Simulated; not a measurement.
Q: Valence configurations of Cf2+ (all share [Rn]). Method: scalar-relativistic Kohn-Sham, PBE, spin-polarised, spherical densities, point nucleus; open shells are filled with parallel spins first (spin-orbit coupling, left out, can overturn this in heavy ions); computed with a radial shooting solver on a logarithmic mesh with Libxc functionals. Order these by energy: 5f8 6d1 7p1; 5f9.5 6d0.5; 5f7 7s1 7p2; 5f9 7p1; 5f9 6d1; 5f7 6d3; 5f9 7s1; 5f10; 5f9.5 7p0.5; 5f8 7s2.

A: From the lowest, in eV above it: 5f10 0.000; 5f9.5 6d0.5 2.076; 5f9 7s1 3.099; 5f9.5 7p0.5 3.982; 5f9 6d1 4.621; 5f9 7p1 9.124; 5f8 7s2 10.908; 5f8 6d1 7p1 16.844; 5f7 6d3 19.966; 5f7 7s1 7p2 35.177. NIST lists [Rn] 5f10 as the ground configuration; this level of theory agrees among the configurations tried. The energies are those of spherical high-spin densities, not of single terms.

Time and hardware: 10 timed runs behind this took 0.31 to 0.55 s of wall time each (median 0.34 s), on one thread (processor not recorded).
